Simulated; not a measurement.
The gold ion Au4+, configuration [Xe] 4f14 5d6 6p1 (not the ground configuration).

Calculated with a radial shooting solver on a logarithmic mesh with Libxc functionals: scalar-relativistic Kohn-Sham, exchange-only LDA, spin-unpolarised, spherical densities, point nucleus.

Energy parts (eV):
| part | energy |
|---|---|
| total | -516698.93 |
| kinetic | 578336.69 |
| electron-nucleus | -1282145.33 |
| Hartree | 196402.93 |
| exchange | -9293.22 |

Orbitals (lengths in bohr, moments of r in powers of bohr; <r^-3> diverges for s and p1/2):
\begin{tabular}{lrrrr}
orbital & occ. & eigenvalue (eV) & <r^-3> & <1/r> \\ \hline
1s & 2 & -80779.77 & - & 95.75 \\
2s & 2 & -14301.02 & - & 22.45 \\
2p & 6 & -12374.37 & 25470 & 19.97 \\
3s & 2 & -3418.676 & - & 8.318 \\
3p & 6 & -2860.013 & 5824 & 7.588 \\
3d & 10 & -2262.688 & 723.8 & 7.144 \\
4s & 2 & -786.0302 & - & 3.568 \\
4p & 6 & -602.8045 & 1405 & 3.220 \\
4d & 10 & -382.9219 & 152.5 & 2.887 \\
5s & 2 & -164.8101 & - & 1.477 \\
4f & 14 & -138.5730 & 29.46 & 2.465 \\
5p & 6 & -115.0913 & 250.4 & 1.267 \\
5d & 6 & -58.0801 & 17.87 & 0.9542 \\
6s & 0 & -46.3609 & - & 0.6069 \\
6p & 1 & -34.8547 & 42.01 & 0.5068 \\
6d & 0 & -21.7932 & 3.153 & 0.3775 \\
5f & 0 & -19.2698 & 0.6315 & 0.4272 \\
7p & 0 & -16.9486 & 14.35 & 0.2724 \\
\end{tabular}

The highest occupied level is 6p at -34.855 eV. The configuration is held as typed, so some empty levels lie below it. Summed over all electrons, <r^2> = 38.06 bohr^2, which gives a Langevin (diamagnetic) susceptibility term of -30.1 x 10^-6 cm^3/mol.

The calculation behind this took 0.24 s (wall time) on one thread (processor not recorded).
